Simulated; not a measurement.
The gold ion Au+, configuration [Xe] 4f14 5d10. All-electron calculation, scalar-relativistic Kohn-Sham, BP86, spin-unpolarised, spherical densities, finite nucleus; Fermi nuclear charge, rms radius 5.4371 fm. Program: a radial shooting solver on a logarithmic mesh with Libxc functionals.

X-ray form factor f0, the Fourier transform of the density (f0(0) = 78):

sin(theta)/lambda (1/angstrom),f0 (electrons)
0.05,77.129
0.1,74.723
0.15,71.277
0.2,67.333
0.25,63.304
0.3,59.437
0.4,52.567
0.5,46.883
0.6,42.147
0.8,34.527
1,28.495
1.25,22.778
1.5,18.908
2,14.703

Timing: the run behind this needed 0.19 s of wall time on one thread (processor not recorded).
